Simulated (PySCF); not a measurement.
C$_{2}$H$_{6}$SSe (SMILES CC[Se]S), singlet, geometry from GFN2-xTB. Base run: PBE0/6-31G, polarisability run with PySCF.

Input for PySCF:
```python
from pyscf import gto, scf, dft
from pyscf.prop import polarizability

mol = gto.Mole()
mol.atom = '''
    Se    0.18780173    0.17169462    0.76412780
    C     0.77659333   -1.39491397   -0.31192839
    C     1.32133713   -0.99153453   -1.66442038
    H    -0.08467062   -2.05910247   -0.40462142
    H     1.53574986   -1.87656944    0.30439133
    H     2.19103120   -0.34725302   -1.55319095
    H     0.56567817   -0.45573709   -2.23714675
    H     1.61339919   -1.87738660   -2.22550687
    S    -1.39856028    0.92770655   -0.50307690
    H    -2.41706491    0.25381792    0.04305251
'''
mol.basis = '6-31g'
mol.verbose = 4
mol.build()

mf = dft.RKS(mol)
mf.xc = 'pbe0'
mf.kernel()
alpha = mf.Polarizability().polarizability()[2, 2]
print('alpha_zz =', alpha)
```

The base run was repeated with changes; each row names its change, and settings that it needs were set with it.

```json
[
 {"change": "base", "alpha_zz (bohr³)": "54.20", "basis functions": "70", "core-seconds (rough)": "10"},
 {"change": "finite field (a.u.) = 0.05; conv_tol = 1e-11", "alpha_zz (bohr³)": "55.01", "basis functions": "70", "core-seconds (rough)": "20"},
 {"change": "finite field (a.u.) = 2e-4; conv_tol = 1e-6", "alpha_zz (bohr³)": "42.87", "basis functions": "70", "core-seconds (rough)": "8"},
 {"change": "basis = 6-31G*", "alpha_zz (bohr³)": "57.01", "basis functions": "90", "core-seconds (rough)": "20"},
 {"change": "basis = def2-SVP", "alpha_zz (bohr³)": "56.29", "basis functions": "108", "core-seconds (rough)": "20"},
 {"change": "functional = lda,vwn", "alpha_zz (bohr³)": "[?]", "basis functions": "70", "core-seconds (rough)": "7"},
 {"change": "functional = hf", "alpha_zz (bohr³)": "53.16", "basis functions": "70", "core-seconds (rough)": "2"},
 {"change": "basis = cc-pVDZ", "alpha_zz (bohr³)": "57.13", "basis functions": "103", "core-seconds (rough)": "20"},
 {"change": "functional = pbe", "alpha_zz (bohr³)": "[?]", "basis functions": "70", "core-seconds (rough)": "10"},
 {"change": "finite field (a.u.) = 2e-4; conv_tol = 1e-11", "alpha_zz (bohr³)": "54.20", "basis functions": "70", "core-seconds (rough)": "20"},
 {"change": "finite field (a.u.) = 0.02; conv_tol = 1e-11", "alpha_zz (bohr³)": "54.32", "basis functions": "70", "core-seconds (rough)": "20"},
 {"change": "basis = STO-3G", "alpha_zz (bohr³)": "23.47", "basis functions": "43", "core-seconds (rough)": "6"}
]
```

Fill in the missing entries.


- functional = lda,vwn, alpha_zz (bohr³): 55.57
- functional = pbe, alpha_zz (bohr³): 55.30

Finite-field rows take the second difference of the energy in a field along z; a small field with loose convergence shows SCF noise divided by the square of the field, and a large one adds hyperpolarisability.
